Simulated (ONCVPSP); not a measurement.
# Pseudopotential generation for gold (Au): ONCV, PBE, scalar-relativistic.

* Element: Au (Z = 79)
* Generator: ONCVPSP 4.0.1
* Type: optimised norm-conserving Vanderbilt (ONCV)
* Functional: PBE
* Relativity: scalar-relativistic
* Frozen core: [Kr] 4d10 4f14
* Valence charge: 19
* Reference configuration: 5s2 5p6 5d10 6s1
* Partial waves: 5s+6s: rc 1.70 bohr, ncon 4, nbas 7, qcut 6.7 1/bohr, 2 projectors; 5p: rc 1.15 bohr, ncon 3, nbas 6, qcut 6 1/bohr, 2 projectors, debl 1.8 Ha; 5d: rc 2.30 bohr, ncon 3, nbas 8, qcut 5.3 1/bohr, 1 projector
* Local potential: polynomial inside 0.75 bohr (lpopt 3, dvloc0 0 Ha)
* Core correction: Teter function fitted to the true core (icmod 2), fcfact 0.35

In the p channel the program set the typed energies aside and used -2.197, 0.250 Ha.

All-electron outer shells of the reference configuration (PBE, scalar-relativistic, ld1.x):

```json
{"shell": "5s", "level (eV)": "-108.37", "outermost node (bohr)": "0.48", "outermost maximum (bohr)": "0.84"}
{"shell": "4f", "level (eV)": "-81.12", "outermost node (bohr)": "–", "outermost maximum (bohr)": "0.37"}
{"shell": "5p", "level (eV)": "-59.78", "outermost node (bohr)": "0.52", "outermost maximum (bohr)": "0.96"}
{"shell": "5d", "level (eV)": "-6.88", "outermost node (bohr)": "0.56", "outermost maximum (bohr)": "1.21"}
{"shell": "6s", "level (eV)": "-5.76", "outermost node (bohr)": "1.11", "outermost maximum (bohr)": "2.32"}
```

Problem. What does a ghost test show?

Solution. Ghosts flagged at negative energy: s at -99.6 eV; GHOST(+) flagged for p at 246.0 eV, d at 246.9 eV. A true bound ghost makes a file unfit for plane-wave use.

Problem. Tests: 5s2 5p6 5d10 6s0; 5s2 5p6 5d9 6s0; 5s2 5p6 5d8 6s0; 5s2 5p6 5d9 6s2. Which has the largest error in its energy relative to the reference configuration, and how large is it?

Solution. 5s2 5p6 5d9 6s0, with -38 meV (all-electron minus pseudo) on +30.62 eV.

The ONCVPSP run behind this took 3.6 s of wall time on one thread (processor not recorded).
